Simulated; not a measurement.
All-electron atom: Rf12+ in [Rn] 5f6.

Calculated with a radial shooting solver on a logarithmic mesh with Libxc functionals: scalar-relativistic Kohn-Sham, BLYP, spin-polarised, spherical densities, finite nucleus; open shells are filled with parallel spins first (spin-orbit coupling, left out, can overturn this in heavy ions); Fermi nuclear charge, rms radius 5.95 fm (estimated from 0.836 A^(1/3) + 0.57 fm).

Energy parts (eV):
total: -1045415.82
kinetic: 1307954.07
electron-nucleus: -2696487.86
Hartree: 359009.83
exchange-correlation: -15891.86

Orbitals (lengths in bohr, moments of r in powers of bohr; <r^-3> diverges for s and p1/2):
orbital  occ.  eigenvalue (eV)  <1/r>  <r^-3>      <r^2>
1s down     1        -157896.5  156.3       -  0.0001811
1s up       1        -157896.5  156.3       -  0.0001811
2s up       1        -31224.78  36.92       -   0.002660
2s down     1        -31224.72  36.92       -   0.002660
2p up       3        -24657.69  28.35   81670   0.002577
2p down     3        -24657.62  28.35   81670   0.002577
3s up       1        -8365.797  13.40       -    0.01713
3s down     1        -8364.338  13.40       -    0.01713
3p up       3        -6591.097  11.05   20810    0.01949
3p down     3        -6589.515  11.05   20820    0.01949
3d up       5        -5336.953  10.07    2028    0.01645
3d down     5        -5335.684  10.07    2028    0.01645
4s up       1        -2456.029  5.880       -    0.07708
4s down     1        -2455.114  5.878       -    0.07709
4p up       3        -1878.895  4.968    5844    0.09372
4p down     3        -1878.135  4.968    5842    0.09370
4d up       5        -1400.857  4.472   531.3     0.1010
4d down     5        -1399.987  4.472   531.2     0.1010
4f up       7        -931.1592  4.131   123.9    0.09358
4f down     7        -929.7690  4.132   123.9    0.09348
5s up       1        -762.9776  2.763       -     0.3043
5s down     1        -758.7699  2.772       -     0.3031
5p up       3        -572.8580  2.337    1608     0.3918
5p down     3        -567.7188  2.344    1619     0.3906
5d up       5        -401.4760  2.010   129.8     0.4992
5d down     5        -395.9510  2.013   130.3     0.4992
6s up       1        -281.1150  1.333       -      1.159
6s down     1        -277.3818  1.321       -      1.174
5f up       6        -238.4473  1.634   22.51     0.7109
5f down     0        -233.1332  1.628   22.38     0.7200
6p up       3        -221.5564  1.119   419.8      1.564
6p down     3        -218.9588  1.107   408.3      1.588

The highest occupied level is 6p down at -218.96 eV. The configuration is held as typed, so some empty levels lie below it. The electron density at the nucleus is 1.952e+07 e/bohr^3 (large components only). Spin moment in Bohr magnetons: 6. The density falls to 0.001 e/bohr^3 at r = 2.45 bohr. The spin density at the nucleus is -43.7 e/bohr^3 (1s 0.1, 2s -10.3, 3s -68.6, 4s 62.0, 5s -189.2, 6s 162.4). Summed over all electrons, <r^2> = 27.37 bohr^2, which gives a Langevin (diamagnetic) susceptibility term of -21.7 x 10^-6 cm^3/mol.

Timing: the run behind this took 0.4 s (wall time) on one thread (processor not recorded).
